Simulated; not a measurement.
A set of 12 reactions (ligand exchange), with CCSD(T)/CBS values in kJ/mol:

```json
{"reaction": "`OBCB[SiH3]` + `C[SiH](N)S` → `C[SiH](S)N[SiH3]` + `BCBO`", "ΔE": "-71.8"}
{"reaction": "`CB[SiH](C)N` + HCl → `CB[SiH](C)Cl` + NH₃", "ΔE": "-63.6"}
{"reaction": "`[F][Ga]([Cl])[SeH]` + H₂S → `[F][Ga]([SH])[SeH]` + HCl", "ΔE": "20.9"}
{"reaction": "`B[SiH2]CC` + `O[SiH3]` → `CC[SiH2]O[SiH3]` + BH₃", "ΔE": "-132.3"}
{"reaction": "`[SiH3][CH2][ZnH]` + `NCF` → `FC[NH][ZnH]` + `C[SiH3]`", "ΔE": "-25.0"}
{"reaction": "`O[Si](O)([SiH3])Cl` + CH₃OH → `CO[Si](O)([SiH3])Cl` + H₂O", "ΔE": "-6.4"}
{"reaction": "`C[SiH2]O[SiH2]O` + `O[SiH2]O` → `O[SiH2]O[SiH2]O` + `C[SiH2]O`", "ΔE": "3.7"}
{"reaction": "`FC[SiH2][GaH2]` + PH₃ → `P[SiH2][GaH2]` + `CF`", "ΔE": "-41.3"}
{"reaction": "`[SiH3][Se][GaH2]` + `N[SiH2][SeH]` → `N[SiH2][Se][SiH3]` + `[GaH2][SeH]`", "ΔE": "-2.6"}
{"reaction": "`C[O][Cd][CH3]` + H–F → `[CH3][Cd][F]` + CH₃OH", "ΔE": "-46.3"}
{"reaction": "`[GaH2][GeH2][TeH]` + CH₃OH → `C[O][GeH2][GaH2]` + H₂Te", "ΔE": "57.3"}
{"reaction": "`C[CH2][AlH][CH]=N` + H–F → `N=[CH][AlH][F]` + `CC`", "ΔE": "-205.1"}
```

Isolated molecules relaxed with PBE0-D4/def2-TZVP; ΔE leaves out vibrations. CBS: MP2 limit from def2 TZ/QZ plus the TZ coupled-cluster correction, frozen cores. This one scheme is used for every species. DFT in def2-TZVPP. def2 core potentials past Kr. For Cd, Ga, Ge, Se, Te outer-core shells are correlated without core-valence functions, which leaves a few kJ/mol of doubt a bond. Scalar relativity is left out up to krypton. Each species was taken in one conformer, which may not be the lowest.

**Question.** Give the mean, mean absolute and largest difference (level minus CCSD(T)/CBS, kJ/mol) for: PBE-D4, r2SCAN-D4, PBE0-D4, ωB97M-V, PBE, PBE0, HF/def2-TZVPP, SCS-MP2/def2-TZVPP, CCSD/def2-TZVPP, HF/def2-QZVPP, MP2/def2-QZVPP, HF/CBS(def2), MP2/CBS(def2), CCSD/CBS(def2). (Best estimate.)

**Answer.** Computed: 
```
             level  mean  mean absolute  largest
            PBE-D4   3.5            5.8     24.7
         r2SCAN-D4  -0.2            3.8     -7.3
           PBE0-D4   2.6            4.9     14.9
           ωB97M-V  -0.2            3.2      9.8
               PBE   4.0            6.4     29.9
              PBE0   3.0            5.6     19.6
     HF/def2-TZVPP  -5.5           10.1    -25.6
SCS-MP2/def2-TZVPP  -1.9            4.3    -10.4
   CCSD/def2-TZVPP  -0.2            2.7     -9.6
     HF/def2-QZVPP  -6.3           11.0    -27.5
    MP2/def2-QZVPP  -1.2            3.0     -9.0
      HF/CBS(def2)  -6.4           11.2    -27.7
     MP2/CBS(def2)  -1.1            3.4     -8.5
    CCSD/CBS(def2)  -0.6            1.4     -3.6
```

The largest T1 diagnostic in the set is 0.015, for `FC[NH][ZnH]` (customary mark 0.02).

CCSD(T)/CBS is a level of theory with its own doubt, and the functionals carry their triple-zeta basis error, so these figures describe this set and don't rank the functionals.

Wall times of runs on species here (2 to 15 atoms): PBE-D4/def2-TZVPP single point (44 runs), 0.2 to 6.5 s each on 2 to 4 threads, plus one NVIDIA H100 GPU for 3 of the runs; B97M-V/def2-TZVPP single point (37 runs), 0.45 to 19 s each on 2 to 4 threads; MP2/def2-QZVPP single point (28 runs), 3.7 to 40 s each on 2 to 4 threads, plus one NVIDIA H100 GPU for 3 of the runs; PBE0-D4/def2-TZVP vibrational analysis (37 runs), 0.8 s to 4.3 min each on 2 to 4 threads, plus one NVIDIA H100 GPU for one of the runs. They ran on various AMD EPYC, Arm Neoverse and Intel Xeon processors (where recorded). Some hosts and some GPUs were shared, so the times are rough. The program was a development build.
